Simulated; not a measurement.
Results of a calculation; reference values are marked as such.
Pu16+, configuration [Xe] 4f14 5d10 (the NIST ground configuration).

Code: a radial shooting solver on a logarithmic mesh with Libxc functionals. Model: scalar-relativistic Kohn-Sham, exchange-only LDA, spin-polarised, spherical densities, point nucleus.

Energy parts (eV):
| part | energy |
|---|---|
| total | -802087.43 |
| kinetic | 954019.76 |
| electron-nucleus | -2017841.66 |
| Hartree | 274148.40 |
| exchange | -12413.93 |

Orbitals (lengths in bohr, moments of r in powers of bohr; r(max) is where P^2 peaks; r(90%) holds 90 % of the orbital's charge):
orbital,occ.,eigenvalue (eV),r(90%),<r>,r(max)
1s,2,-122613.1,0.0245,0.01321,0.007802
2s,2,-23352.07,0.0867,0.05545,0.04669
2p,6,-19292.44,0.0851,0.05201,0.04017
3s,2,-6153.906,0.210,0.1431,0.1324
3p,6,-5033.812,0.221,0.1479,0.1358
3d,10,-4097.411,0.208,0.1347,0.1110
4s,2,-1799.863,0.442,0.3090,0.2942
4p,6,-1434.003,0.482,0.3339,0.3157
4d,10,-1078.477,0.511,0.3456,0.3183
4f,14,-705.9910,0.523,0.3389,0.2746
5s,2,-618.9396,0.887,0.6309,0.6045
5p,6,-501.2799,0.995,0.7041,0.6704
5d,10,-378.9329,1.14,0.7957,0.7453

The highest occupied level is 5d at -378.93 eV. Summed over all electrons, <r^2> = 16.00 bohr^2, which gives a Langevin (diamagnetic) susceptibility term of -12.7 x 10^-6 cm^3/mol.

Time and hardware: the calculation behind this needed 0.33 s (wall time) on one thread (processor not recorded).
